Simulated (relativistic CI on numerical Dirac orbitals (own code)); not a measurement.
Electric-dipole lines of No56+

Calculated at this level of theory: Dirac-Coulomb-Breit CI, KLI orbitals optimised for each configuration, a model potential for QED, unscaled Slater integrals (own radial code, finite nucleus).

Configurations in the expansion (outside the closed core [Ar] 3d10): 4s²4p⁶4d¹⁰, 4s²4p⁶4d⁹4f, 4s²4p⁵4d¹⁰4f, 4s4p⁶4d¹⁰4f, 4s²4p⁶4d⁹5s, 4s²4p⁶4d⁹5p, 4s²4p⁶4d⁹5d, 4s²4p⁵4d¹⁰5s, 4p⁶4d¹⁰4f², 4p⁶4d⁹4f³, 4p⁵4d¹⁰4f³, 4p⁶4d⁹4f²5s, 4p⁶4d⁹4f²5p, 4p⁶4d⁹4f²5d. Double excitations out of closed p, d and f shells are left out; levels of such configurations are missing from the list, as are those of other unlisted configurations, and high levels can miss mixing partners. These lack a partner that the ground configuration has and come out too high: 4s²4p⁵4d¹⁰5s.

```csv
λ vac (nm),Lower,Upper,A (s⁻¹),log gf,S velocity/length
0.87790,4s²4p⁶4d¹⁰ ¹S0 [1],4s²4p⁵4d¹⁰5s ¹P°1 [51],2.14e+13,-0.13,0.92
0.95243,4s²4p⁶4d¹⁰ ¹S0 [1],4s²4p⁶4d⁹5p ¹P°1 [44],1.55e+13,-0.20,0.97
1.5243,4s²4p⁶4d⁹4f ³P°2 [17],4s²4p⁵4d¹⁰4f ³D3 [40],8.68e+12,0.33,0.94
1.5288,4s²4p⁶4d⁹4f ³H°5 [18],4s²4p⁵4d¹⁰4f ³G4 [41],1.51e+13,0.68,0.94
1.5303,4s²4p⁶4d⁹4f ³H°4 [14],4s²4p⁵4d¹⁰4f ³G3 [38],1.58e+13,0.59,0.94
1.5410,4s²4p⁶4d⁹4f ³G°4 [20],4s²4p⁵4d¹⁰4f ³G4 [41],6.96e+12,0.35,0.96
1.5428,4s²4p⁶4d⁹4f ³F°3 [19],4s²4p⁵4d¹⁰4f ³D3 [40],8.92e+12,0.35,0.96
1.7660,4s²4p⁵4d¹⁰4f ³G5 [26],4s4p⁶4d¹⁰4f ³F°4 [58],1.02e+13,0.63,0.96
1.7668,4s²4p⁵4d¹⁰4f ³G4 [23],4s4p⁶4d¹⁰4f ³F°3 [57],1.05e+13,0.54,0.96
2.5691,4s²4p⁶4d¹⁰ ¹S0 [1],4s²4p⁶4d⁹4f ¹P°1 [21],1.15e+13,0.53,0.72
3.0486,4s²4p⁶4d⁹4f ³H°5 [4],4s²4p⁵4d¹⁰4f ³G4 [23],2.65e+12,0.52,0.88
3.0509,4s²4p⁶4d⁹4f ³H°6 [8],4s²4p⁵4d¹⁰4f ³G5 [26],2.56e+12,0.59,0.88
3.0550,4s²4p⁶4d⁹4f ³G°5 [11],4s²4p⁵4d¹⁰4f ³F4 [28],1.92e+12,0.38,0.88
3.0614,4s²4p⁶4d⁹4f ³G°4 [7],4s²4p⁵4d¹⁰4f ³F3 [25],2.10e+12,0.32,0.89
3.0862,4s²4p⁶4d⁹4f ³F°3 [6],4s²4p⁵4d¹⁰4f ³D2 [24],1.47e+12,0.02,0.88
3.5999,4s²4p⁶4d⁹5p ³F°2 [36],4s²4p⁶4d⁹5d ³G3 [66],2.96e+12,0.60,1.02
3.6077,4s²4p⁶4d⁹5p ³F°3 [35],4s²4p⁶4d⁹5d ³G4 [53],2.95e+12,0.71,1.02
4.1633,4s²4p⁶4d⁹5s ³D2 [34],4s²4p⁶4d⁹5p ³F°3 [48],1.89e+12,0.54,1.01
4.1645,4s²4p⁶4d⁹5s ³D3 [30],4s²4p⁶4d⁹5p ³F°4 [42],1.90e+12,0.65,1.01
6.9226,4s²4p⁶4d⁹5p ³F°4 [42],4s²4p⁶4d⁹5d ³G5 [61],5.82e+11,0.66,1.00
```

Terms are leading LS components. Brackets give the number of a level in order of energy, since labels repeat. The list gives strong lines, with weight on those to low levels, among the lowest 200 of 2548 levels, so that lines to higher ones, which can be the strongest, are missing. Levels whose partners in the same complex of configurations lie outside the list can be far off, and so can their lines. Rates are taken at the computed energies, electric ones in the length gauge. A velocity-to-length ratio far from 1 marks an uncertain rate.

At this charge energies of transitions that change n are usually good to better than 1 %, and those within a shell (Δn = 0) to a few per cent.

LS names give the leading component of a level, which can be under half, so a name can repeat, a term be missing and a line seem to break the LS rules.

Run time: the run behind this took 3.3 s on one thread of Arm Neoverse N1. The host was shared, so the time is rough.
